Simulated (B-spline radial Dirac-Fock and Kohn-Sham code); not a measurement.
## Atomic SCF run for Po

ΔSCF core binding energies without Breit or QED terms, calculated with an atomic code on a B-spline grid. Keys: rel is the Hamiltonian (dirac, or spin-free x2c and nr, where L3 and M5 stand for the whole 2p and 3d shells), method is hf or an exchange,correlation pair (spin-unpolarised, also for the hole states), nuc the nuclear model, radius_factor scales its radius, rmax is the box in bohr, h the logarithmic mesh step, order the B-spline order, points the quadrature points per cell, c_factor scales the speed of light, and damp, ndamp, maxit and tol steer the iteration. The run stops when the commutator error falls below 10·tol·max(1, Z/10), or the numerical noise floor, and the energy has settled to about 1e-8 Ha; the virial ratio is −V/T.

Input (task.json):

```json
{"items": [{"Z": 84, "q": 0, "cfg": [[1, 0, 2], [2, 0, 2], [2, 1, 6], [3, 0, 2], [3, 1, 6], [3, 2, 10], [4, 0, 2], [4, 1, 6], [4, 2, 10], [4, 3, 14], [5, 0, 2], [5, 1, 6], [5, 2, 10], [6, 0, 2], [6, 1, 4]], "A": 209, "rrms": 5.5628, "do": "settings", "holes": ["K", "L3", "M5"],
  "settings": [{"rel": "dirac", "method": "hf", "nuc": "fermi", "radius_factor": 1.0, "rmax": 45.0, "h": 0.12, "order": 8, "points": 10, "c_factor": 0.8, "maxit": 60, "damp": 0.8, "ndamp": 3, "tol": 1e-08}]}]}
```

Command: `python xray2_run.py task.json out`

Ground-state iterations:

```
iter   energy (Ha)        error
   1   -23500.81292195  2.09e+00
   2   -23503.65142794  2.23e-01
   3   -23505.68406162  1.37e-01
   4   -23506.40198021  8.46e-02
   5   -23506.52240862  7.54e-02
   6   -23506.83400587  7.93e-03
   7   -23506.83803714  6.41e-04
   8   -23506.83807145  7.87e-05
   9   -23506.83807237  2.60e-05
  10   -23506.83807244  1.56e-06
  11   -23506.83807244  1.63e-07
```

The ground state converged in 11 iterations, with total energy -23506.83807 Ha, virial ratio 1.73760 and highest orbital energy -7.56 eV. ΔSCF binding energies: K (1s) 102006.0 eV, L3 (2p3/2) 13881.7 eV, M5 (3d5/2) 2640.1 eV.
